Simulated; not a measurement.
`NCC([SiH3])S` + `CBS` → `CBSCN` + `[SiH3]CS`  (substitution at a C–C bond)

Isolated molecules relaxed with PBE0-D4/def2-TZVP; ΔE leaves out vibrations. CCSD(T)/CBS adds triple-zeta CCSD(T) − MP2 to the extrapolated MP2 energy (def2 sets, frozen cores). DFT in def2-TZVPP. One conformer a species, not always the lowest.

```
             level  ΔE (kJ/mol)
           ωB97X-V          7.1
            B2PLYP          1.0
     HF/def2-TZVPP          3.2
   CCSD/def2-TZVPP         10.6
CCSD(T)/def2-TZVPP         10.0
     HF/def2-QZVPP          2.5
      HF/CBS(def2)          2.4
     MP2/CBS(def2)          8.2
```

What does CCSD(T)/CBS give? (An estimate is asked.)

Computed: +7.6 kJ/mol. The listed levels differ from it by -0.5, -6.6, -4.4, 3.0, 2.4, -5.1, -5.2, 0.6 kJ/mol.

Largest T1 diagnostic among the species: 0.013.

The D4 term adds +7.3 kJ/mol with B3LYP and +4.0 kJ/mol with PBE0; it sums over pairs of atoms, weighted by their polarisabilities, and B3LYP, whose exchange is more repulsive, gets the larger term. In def2-TZVPP, CCSD(T) changes the Hartree–Fock value by +6.8 kJ/mol (the triples alone add −0.6 kJ/mol) and MP2 changes it by +7.4 kJ/mol. From PBE to PBE0 (25 % exact exchange), in def2-TZVPP and without D4, ΔE moves by +5.1 kJ/mol.

B3LYP here is the variant with VWN-RPA as its local correlation; programs differ in this.

CCSD(T)/CBS has its own doubt, a few kJ/mol and more with outer-core shells, so smaller differences from it don't rank the levels.

Wall-clock times of runs on species here (8 to 14 atoms): PBE0-D4/def2-TZVPP single point (4 runs), 2.2 to 4.5 s each; MP2/def2-QZVPP single point (4 runs), 12 to 44 s each; PBE0-D4/def2-TZVP relaxation (4 runs), 16 to 62 s each; CCSD(T)/def2-TZVPP single point (4 runs), 24 s to 7.1 min each. They ran on 2 to 4 threads of various Arm Neoverse and Intel Xeon processors (where recorded). Some hosts were shared, so the times are rough. The program was a development build.
